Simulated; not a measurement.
The numbers below are computed, except where a source is named.
Mg4+, 8 electrons, occupied as [He] 2s2 2p4 (the NIST ground configuration).

Code: a radial shooting solver on a logarithmic mesh with Libxc functionals. Model: scalar-relativistic Kohn-Sham, XLYP, spin-unpolarised, spherical densities, finite nucleus; Fermi nuclear charge, rms radius 3.057 fm.

Energy parts (eV):
| part | energy |
|---|---|
| total | -5239.116 |
| kinetic | 5248.109 |
| electron-nucleus | -11889.744 |
| Hartree | 1787.829 |
| exchange-correlation | -385.310 |

Orbitals (lengths in bohr, moments of r in powers of bohr; r(90%) holds 90 % of the orbital's charge):
orbital	occ.	eigenvalue (eV)	r(90%)	<r^2>
1s	2	-1360.905	0.233	0.02292
2s	2	-160.7163	1.02	0.5009
2p	4	-128.9952	1.01	0.4578
3s	0	-47.7314	2.72	3.965

The highest occupied level is 2p at -129.00 eV. Summed over all electrons, <r^2> = 2.879 bohr^2, which gives a Langevin (diamagnetic) susceptibility term of -2.28 x 10^-6 cm^3/mol. The density falls to 0.001 e/bohr^3 at r = 1.90 bohr. For comparison, the ionisation energy in NIST's Atomic Spectra Database is 141.33 eV (semi-empirical). In exact Kohn-Sham theory the highest level is minus the ionisation energy, but local and semilocal functionals leave it too shallow, through self-interaction and a potential that decays too fast; potentials with the right tail come closer.

Beside tabulated values, note that spin-unpolarised runs miss the spin-polarisation part of the exchange energy of open shells.

The calculation behind this needed 0.05 s on one thread (processor not recorded).
